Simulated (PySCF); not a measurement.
## Electron affinity of Po by level of theory

Po- [Xe] 4f14 5d10 6s2 6p5 (2P) → Po [Xe] 4f14 5d10 6s2 6p4 (3P), as a difference of total energies. Computed with PySCF 2.14 in def2-QZVPPD with the def2 core potential (60 electrons), with scalar relativity through the core potential. Correlated levels: valence: 5s2 5p6 5d10 frozen. The calculations carry no spin-orbit coupling.

```
           method  electron affinity (eV)
              UHF                   0.914
    MP2 (valence)                   1.742
SCS-MP2 (valence)                   1.754
   CCSD (valence)                   1.760
CCSD(T) (valence)                   1.827
```

Q: How much does correlation contribute at CCSD(T) (valence)?

A: 1.827 − (0.914) = 0.913 eV, measured against UHF.

Spin-orbit coupling is strong in these open shells (close to jj coupling). The scalar numbers leave it out and a first-order estimate fails, so it can dominate the gap to the real levels.
